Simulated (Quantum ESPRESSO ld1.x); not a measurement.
Isoelectronic series with 13 electrons, all held in the configuration [Ne] 3s2 3p1, which need not be the ground one along the series. Calculated with ld1.x of Quantum ESPRESSO 7.5: scalar-relativistic Kohn-Sham, LDA (Slater exchange, VWN5 correlation), spin-unpolarised, spherical densities, point nucleus. Total energies (hartree) and mean radii <r> (bohr) (* marks an orbital that is empty in some or all of the ions):

ion,E (hartree),3d*,3p,3s
Nb28+,-3249.7722,0.3292,0.3708,0.3826
Pd33+,-4172.7858,0.2836,0.3211,0.3319
Sb38+,-5220.8746,0.2491,0.2829,0.2924
Ba43+,-6398.664,0.2220,0.2525,0.2608
Pm48+,-7711.626,0.2002,0.2278,0.2347
Dy53+,-9166.239,0.1821,0.2072,0.2128
Lu58+,-10770.200,0.1670,0.1898,0.1942
Os63+,-12532.703,0.1541,0.1749,0.1780
Tl68+,-14464.833,0.1430,0.1619,0.1637
Rn73+,-16580.113,0.1333,0.1505,0.1511
Pa78+,-18895.296,0.1248,0.1405,0.1397
Cm83+,-21431.551,0.1172,0.1315,0.1294
Md88+,-24216.317,0.1105,0.1234,0.1199

Cost: 13 timed runs behind this needed 1.2 to 1.5 s of wall time each (median 1.4 s), on one thread (processor not recorded).
